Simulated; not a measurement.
Reaction (hydrogen abstraction from the In–H bond): `C[O][InH][O]C` + `[SiH3]`• → `C[O][In][O]C`• + SiH₄

Program: an electronic-structure code. Geometries: PBE0-D4/def2-TZVP. ΔE: electronic, gas phase. CCSD(T)/CBS is the MP2 limit (def2-TZVPP, def2-QZVPP) plus CCSD(T) − MP2 in def2-TZVPP, frozen cores. This one scheme is used for every species. Functionals use def2-TZVPP. No spin–orbit coupling; open shells (•) take unrestricted orbitals. def2 core potentials past Kr. For In outer-core shells are correlated without core-valence functions, which leaves a few kJ/mol of doubt a bond. Each species was taken in one conformer, which may not be the lowest.

Problem. Is it downhill or uphill in electronic energy at CCSD(T)/CBS, and by how much? (An estimate is asked.)

Solution. Computed: Downhill: ΔE = -95.8 kJ/mol.

Problem. What do these levels give: LDA (SPW92), BHLYP-D4, CAM-B3LYP-D4, ωB97X-V, PBE, BLYP, r2SCAN, r2SCANh, r2SCAN0, HF/def2-TZVPP, SCS-MP2/def2-TZVPP, HF/def2-QZVPP? (Estimate.)

Solution. The calculation gave: LDA (SPW92) -105.8, BHLYP-D4 -104.4, CAM-B3LYP-D4 -101.5, ωB97X-V -96.6, PBE -112.1, BLYP -125.6, r2SCAN -103.9, r2SCANh -100.6, r2SCAN0 -96.4, HF/def2-TZVPP -91.1, SCS-MP2/def2-TZVPP -96.5, HF/def2-QZVPP -91.0 kJ/mol.

Largest T1 diagnostic among the species: 0.022.

From BLYP to BHLYP (50 % exact exchange), in def2-TZVPP and without D4, ΔE moves by +21.7 kJ/mol. Leaving LDA and LC-ωPBE aside and taking each functional with its dispersion term where it has one, the values, not all of them listed here, spread over 32.3 kJ/mol, from BLYP-D4 to PBE-QIDH. LDA lies +6.4 kJ/mol from PBE without D4.

Wall times of runs on species here (4 to 12 atoms): BLYP-D4/def2-TZVPP single point (4 runs), 0.5 to 6 s each on 2 to 4 threads, plus one NVIDIA H100 GPU for one of the runs; PBE0-D4/def2-TZVP vibrational analysis (4 runs), 9 s to 3.9 min each on 2 to 4 threads, plus one NVIDIA H100 GPU for one of the runs. They ran on AMD EPYC 7R13 or Arm Neoverse V1 (where recorded). Some hosts and some GPUs were shared with other jobs. The program was a development build.
